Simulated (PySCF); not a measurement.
Job file and geometry (Å, from GFN2-xTB) of an NMR shielding run on `InChI=1S/C7H11.Ga.2H/c1-2-7-5-3-4-6-7;;;/h2,5,7H,1,3-4,6H2;;;/t7-;;;/m0.../s1`, PySCF 2.14.0, density-fitted response routines, GIAO PBE0/pcSseg-1 NMR shielding, non-relativistic, gas phase; density fitting, a coarse starting grid and PySCF grid level 2 are the driver's defaults:

```
$ OMP_NUM_THREADS=1 python probes_run.py task.json out

{"job": {"kind": "nmr", "xc": "PBE0", "basis": "pcSseg-1"}, "charge": 0, "multiplicity": 1}
C     -1.567391     1.321859     1.823592
C     -1.251111     0.145026     1.301317
C     -0.614851     0.005843    -0.038555
C     -0.923277    -1.277203    -0.823441
C      0.395052    -1.674309    -1.516960
C      1.385055    -0.542727    -1.209816
C      0.919778    -0.020587     0.150146
Ga     1.349192     1.877156     0.756995
H     -1.500960     2.232289     1.236032
H     -1.970806     1.421496     2.818213
H     -1.361032    -0.763604     1.880771
H     -0.870635     0.883953    -0.652440
H     -1.722775    -1.110232    -1.544654
H     -1.249953    -2.064519    -0.142827
H      0.264213    -1.815020    -2.589170
H      0.769965    -2.610641    -1.101578
H      2.420381    -0.887827    -1.199086
H      1.290768     0.251175    -1.958985
H      1.165799    -0.766227     0.921328
H      2.157175     2.315744     2.048193
H      0.906491     3.095299    -0.159545
```

Question: What does the program print?

Answer: 
```
coarse grid: 75816 points
cycle   1  E = -2198.4360535379  dE =  2.894e-01  |g| = 1.017e+00  |ddm| = 4.186e+00
cycle   2  E = -2198.3670901292  dE =  6.896e-02  |g| = 1.202e+00  |ddm| = 1.308e+00
cycle   3  E = -2198.5418132764  dE = -1.747e-01  |g| = 1.183e-01  |ddm| = 8.625e-01
cycle   4  E = -2198.5439143206  dE = -2.101e-03  |g| = 6.656e-02  |ddm| = 1.688e-01
cycle   5  E = -2198.5449794691  dE = -1.065e-03  |g| = 1.146e-02  |ddm| = 6.620e-02
cycle   6  E = -2198.5450076023  dE = -2.813e-05  |g| = 4.358e-03  |ddm| = 1.217e-02
cycle   7  E = -2198.5450121916  dE = -4.589e-06  |g| = 8.147e-04  |ddm| = 4.511e-03
final grid: 161584 points
cycle   8  E = -2198.5450521411  dE = -5.383e-08  |g| = 1.100e-03  |ddm| = 3.949e-03
cycle   9  E = -2198.5450517500  dE =  3.912e-07  |g| = 1.675e-03  |ddm| = 2.470e-03
cycle  10  E = -2198.5450524395  dE = -6.895e-07  |g| = 1.308e-04  |ddm| = 1.444e-03
cycle  11  E = -2198.5450524437  dE = -4.160e-09  |g| = 3.133e-05  |ddm| = 1.399e-04
cycle  12  E = -2198.5450524439  dE = -2.287e-10  |g| = 8.979e-06  |ddm| = 4.042e-05
converged SCF energy = -2198.5450524439

GIAO shielding tensors (ppm)
atom      isotropic    diamagn.    paramagn.     s11        s22        s33       span
  0 C       72.684     255.467    -182.783    -39.652     98.261    159.444    199.096
  1 C       22.038     256.163    -234.125   -105.858     30.296    141.676    247.534
  2 C      132.161     251.102    -118.941    108.026    137.041    151.417     43.391
  3 C      154.215     246.030     -91.814    125.765    159.852    177.029     51.265
  4 C      155.492     248.726     -93.235    121.373    168.684    176.418     55.046
  5 C      152.332     247.109     -94.777    124.420    160.943    171.634     47.214
  6 C      136.938     253.542    -116.604     90.297    152.457    168.061     77.764
  7 Ga    1174.202    2637.831   -1463.630    970.825   1144.502   1407.278    436.452
  8 H       26.144      31.810      -5.666     21.703     25.726     31.003      9.300
  9 H       26.766      28.953      -2.187     23.636     25.423     31.238      7.602
 10 H       25.085      32.522      -7.437     21.250     25.534     28.471      7.221
 11 H       28.468      35.070      -6.602     24.026     28.658     32.719      8.693
 12 H       29.688      30.342      -0.654     24.881     27.658     36.524     11.643
 13 H       30.341      31.355      -1.014     25.472     28.677     36.873     11.402
 14 H       29.724      29.352       0.372     24.684     27.199     37.289     12.605
 15 H       29.896      30.304      -0.407     24.805     27.833     37.051     12.246
 16 H       29.868      30.174      -0.306     24.843     27.693     37.068     12.225
 17 H       30.022      31.356      -1.334     24.624     29.258     36.184     11.560
 18 H       29.874      34.350      -4.475     27.580     28.712     33.330      5.750
 19 H       25.121      27.780      -2.659     19.298     21.313     34.751     15.453
 20 H       25.104      28.693      -3.590     20.303     21.913     33.096     12.793
```

Relativistic effects, spin–orbit coupling among them, are left out; they matter for Ga and for the light atoms bonded to it.

Size and cost of the density-fitted run: 225 basis functions, 120 s wall time on 1 thread of an Arm Neoverse N1, shared host; peak memory 1 GiB.
